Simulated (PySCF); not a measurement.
Compound: C2H8GaN.
SMILES: `C[N](C)[GaH2]`

The calculation used TDDFT wB97X-D/def2-SVPD, vertical, gas phase, core orbitals frozen in the response in PySCF. Geometry: PBE0-D3(BJ)/def2-SVP; no solvent, vibrations or thermal averaging. The wB97X-D/def2-SVPD calculation is non-relativistic and has no spin–orbit coupling, an omission that weighs most on gallium.

```
state  E (eV)  λ (nm)       f  symmetry  main configurations (H = HOMO, L = LUMO)
   S1    5.00   247.8   0.157        A1                                 H→L (98%)
   S2    5.97   207.6  0.0031  B1 or B2                  H→L+1 (55%), H→L+2 (36%)
   S3    6.19   200.2  0.0000         –                               H-1→L (99%)
   S4    6.60   187.9   0.017  B1 or B2                  H→L+3 (66%), H→L+1 (17%)
   S5    6.83   181.5   0.026  B1 or B2                               H-2→L (92%)
   S6    7.04   176.0  0.0054  B1 or B2     H→L+2 (42%), H→L+3 (25%), H→L+1 (15%)
   S7    7.41   167.4   0.077  B1 or B2                   H→L+4 (82%), H→L+1 (8%)
   S8    7.41   167.2  0.0006         –                               H→L+5 (94%)
   S9    7.95   155.9   0.019  B1 or B2                               H→L+6 (96%)
  S10    8.22   150.8   0.203  B1 or B2                             H-1→L+1 (89%)
```

Triplets, Tamm–Dancoff:

```csv
state,E (eV),λ (nm),"main configurations (H = HOMO, L = LUMO)"
T1,4.00,310.1,H→L (96%)
T2,5.83,212.5,H-1→L (98%)
T3,5.90,210.2,"H→L+2 (46%), H→L+1 (32%), H→L+3 (13%)"
T4,6.33,195.8,"H→L+1 (42%), H→L+3 (34%), H→L+4 (9%)"
```

The lowest singlet comes at 248 nm (483 kJ/mol) in the ultraviolet; it is strong; its leading configuration is HOMO→LUMO (98%). The most intense listed level is S10 at 8.22 eV (151 nm, f = 0.203), 3.22 eV above S1. It is the last of those listed, so stronger ones may follow. S7/S8 lie within about 0.01 eV of each other. Löwdin shares by element: HOMO nitrogen 55%, carbon 20%, gallium 9% (atoms not listed hold the other 16%); LUMO gallium 63%, hydrogen 21% or more, nitrogen 12%. Orbital energies (eV): HOMO-3 -12.26, HOMO-2 -10.82, HOMO-1 -10.36, HOMO -8.19, LUMO 0.79, LUMO+1 1.71, LUMO+2 2.48. Weighted by f, the mean energy of these states is 6.94 eV. The oscillator strengths of these states sum to 0.508; summed over the whole spectrum of an exact calculation they would give the number of electrons, 58 (Thomas–Reiche–Kuhn). The vertical ionisation energy (ΔSCF) is 8.27 eV, 0.05 eV above S10. Symmetry labels in C2v follow from the direction of the transition dipole and are given only for states with f of 0.002 or more; B1 and B2 swap with the choice of axes. Singlets were solved by full linear response, triplets in the Tamm–Dancoff approximation.

The TDDFT wB97X-D/def2-SVPD run behind this (12 atoms in its input) took 2.3 min (wall time) on one thread (processor not recorded).
